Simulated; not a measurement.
`FC(Cl)O[SiH3]` + H₂O → `OC(Cl)O[SiH3]` + H–F at 500 K and 1 bar (formal hydrolysis of a C–F bond).

Calculated with an electronic-structure code (gas phase, PBE0-D4/def2-TZVP geometries, no zero-point term in ΔE). CCSD(T)/CBS is the MP2 limit (def2-TZVPP, def2-QZVPP) plus CCSD(T) − MP2 in def2-TZVPP, frozen cores. This one scheme is used for every species. One conformer a species, not always the lowest.

```csv
species,CCSD(T)/CBS energy (Eh),H − E (kJ/mol),S (J/(mol·K))
`FC(Cl)O[SiH3]`,-964.30343,176.7,405.3
H₂O,-76.37941,73.2,206.3
`OC(Cl)O[SiH3]`,-940.28882,211.7,416.0
H–F,-100.39570,39.4,188.7
```

H − E and S are ideal-gas, rigid-rotor, harmonic terms from PBE0-D4/def2-TZVP, for one conformer and one mirror image of each species. 1 Eh = 2625.50 kJ/mol, R = 8.31446 J/(mol·K).

Q: By hand: ΔE, ΔH, ΔS and ΔG.

A: ΔE = (-940.28882) + (-100.39570) − (-964.30343) − (-76.37941) = -0.00168 Eh = -4.4 kJ/mol. Δ(H − E) = 211.7 + 39.4 − 176.7 − 73.2 = 1.2, so ΔH = -3.2 kJ/mol. ΔS = 416.0 + 188.7 − 405.3 − 206.3 = -6.9 J/(mol·K). ΔG = -3.2 − 500 × (-6.9)/1000 = 0.2 kJ/mol.

Q: By hand: the equilibrium constant, and the temperature at which ΔG would vanish if ΔH and ΔS stayed fixed.

A: log₁₀ K = −ΔG/(RT ln 10) = 0.0. ΔG = 0 at ΔH/ΔS = 464 K, though so small a ΔH makes that figure unsure.

TΔS isn't small against ΔH here. The sign of ΔG lies within the doubt. A doubt of 5 kJ/mol in ΔE shifts log₁₀ K by 0.5 here. Other conformers and mirror images would add mixing entropy, several J/(mol·K) or more a flexible species. Modes under 60 cm⁻¹, often nearly free rotors, make the harmonic entropy too high. These are equilibria of isolated gas molecules and say nothing of rates. Largest T1 diagnostic: 0.012 (customary marks: 0.02 for closed shells, 0.045 for open ones).

Wall-clock times of runs on species here (2 to 10 atoms): CCSD(T)/def2-QZVPP single point (2 runs), 0.75 to 1.4 s each on 2 threads; PBE0-D4/def2-TZVP relaxation (4 runs), 0.76 to 63 s each on 2 to 4 threads; MP2/def2-QZVPP single point (2 runs), 14 to 23 s each on 4 threads; PBE0-D4/def2-TZVP vibrational analysis (4 runs), 0.8 s to 2.3 min each on 2 to 4 threads. They ran on AMD EPYC 7B13 or Arm Neoverse V1 (where recorded). Some hosts were shared, so the times are rough. The program was a development build.
